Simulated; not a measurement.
Results of a calculation; reference values are marked as such.
Ionisation of the dubnium ion Db+, [Rn] 5f14 6d2 7s2, to Db2+, [Rn] 5f14 6d2 7s1, under several functionals. Dirac Kohn-Sham, spin-unpolarised, spherical densities, finite nucleus; open shells fill j = l - 1/2 first; a radial shooting solver on a logarithmic mesh with Libxc functionals. Known Delta-SCF values: AM05 16.761 eV; LDA (Slater exchange, Perdew-Wang correlation) 17.087 eV. What does SOGGA give, and what is its highest occupied eigenvalue?

Answer. 16.693 eV by Delta-SCF; the 6d3/2 eigenvalue is -11.147 eV. NIST: 14 eV (theoretical).

Beside tabulated values, note that spin-unpolarised runs miss the spin-polarisation part of the exchange energy of open shells.

Timing: 12 timed runs behind this took 0.19 to 0.21 s of wall time each (median 0.2 s), on one thread (processor not recorded).
